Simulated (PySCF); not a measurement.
Do core-level shifts follow atomic charges?

Compound: C₄H₁₀Ge.
Cartesian coordinates in Å at the PBE0-D3(BJ)/def2-SVP level; atoms count from 1:
```
atom  x, y, z in Å
C1    -2.3570    0.9541    0.3186
C2    -1.2143    0.7944   -0.3497
C3    -0.5856   -0.5242   -0.6778
C4     0.7600   -0.7558    0.0179
Ge5    2.1812    0.5158   -0.4573
H6    -2.7629    1.9456    0.5358
H7    -2.9343    0.0926    0.6712
H8    -0.6716    1.6898   -0.6819
H9    -0.4405   -0.5893   -1.7717
H10   -1.2843   -1.3348   -0.4100
H11    1.1394   -1.7613   -0.2265
H12    0.6317   -0.7231    1.1122
H13    1.9579    1.8935    0.1959
H14    3.5453   -0.0279    0.0094
H15    2.2168    0.7036   -1.9889
```

Binding energies: PySCF, delta-SCF UKS SCAN, pcX-2 on the ionised atom, pcseg-1 elsewhere, spin-free X2C. Charges: PBE0/pcSseg-1 ground-state density, for the ionised atom.

| atom | environment | C 1s (eV) | Mulliken (e) | IAO (e) | Hirshfeld (e) | ESP (e) |
| --- | --- | --- | --- | --- | --- | --- |
| C1 | terminal =CH2 carbon | 290.13 | -0.164 | -0.317 | -0.106 | -0.510 |
| C4 | sp3 carbon bound to germanium | 290.24 | -0.489 | -0.489 | -0.143 | -0.127 |
| C2 | alkene CH carbon | 290.50 | -0.253 | -0.128 | -0.038 | -0.084 |
| C3 | allylic carbon | 290.78 | -0.175 | -0.248 | -0.068 | -0.024 |

Question: Give the correlation coefficient and slope of binding energy on charge for each scheme.

Answer: ESP: r = 0.78, slope 1.0 eV per e; Hirshfeld: r = 0.66, slope 4.2 eV per e; IAO: r = 0.54, slope 1.0 eV per e; Mulliken: r = 0.33, slope 0.6 eV per e. ESP charges have the highest r, on only 4 points.

Question: The point-charge model writes a binding energy as kq + V + constant, with V the potential of the other atoms' charges at the site. What does it give with the Mulliken charges?

Answer: V = Σ 14.40 eV Å × q/r over all other atoms: +1.14 eV at C1, +4.57 eV at C4, +0.87 eV at C2, +0.12 eV at C3. Fitting binding energy − V to q gives k = 13.1 eV per e and leaves an rms residual of 0.75 eV, against 0.24 eV for the fit on q alone. The model has no term for differences in relaxation between sites.

The structure is a single PBE0-D3(BJ)/def2-SVP conformer in the gas phase; no vibrational or solvent corrections.

Run times: of two timed runs behind this (inputs of 15 atoms), the shorter needed 24 s of wall time and the longer 38 s, on one thread of Arm Neoverse V1. For example: PBE0/pcSseg-1 NMR shielding, 24 s. The hosts were shared, so the times are rough.
